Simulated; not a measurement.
Basis-set extrapolation for C7H12O2 (`C=CC(=O)OCCCC`) (PBE0-D4/def2-TZVP geometry, frozen core). Multiplicity 1, RHF reference.

```tsv
	def2-TZVPP	def2-QZVPP
HF	-421.955086	-421.974136
MP2 correlation	-1.629177	-1.740363
CCSD(T) correlation	-1.762814	not run
```

Energies in hartree. Use E(X) = E(∞) + A·exp(−7.88·√X) for Hartree–Fock and E(X) = E(∞) + B·X^(−2.97) for correlation, with X = 3 and 4, and add CCSD(T) minus MP2 of the smaller set to the MP2 limit.

Question: What is the CCSD(T) energy at the basis-set limit?

Answer: HF limit: -421.974136 + (-0.019050) × 0.13774 = -421.97676. MP2 limit: -1.740363 + (-0.111186) × 0.74074 = -1.82272. Higher-order term: -1.762814 − (-1.629177) = -0.13364. Total: -423.93312 hartree, 565.1 kJ/mol below CCSD(T)/def2-TZVPP.

Wall-clock time of a run on this molecule: CCSD(T)/def2-TZVPP single point, 28 s. It ran on one NVIDIA H100 GPU, with 4 threads of AMD EPYC 7R13. Shared host and GPU; development build.
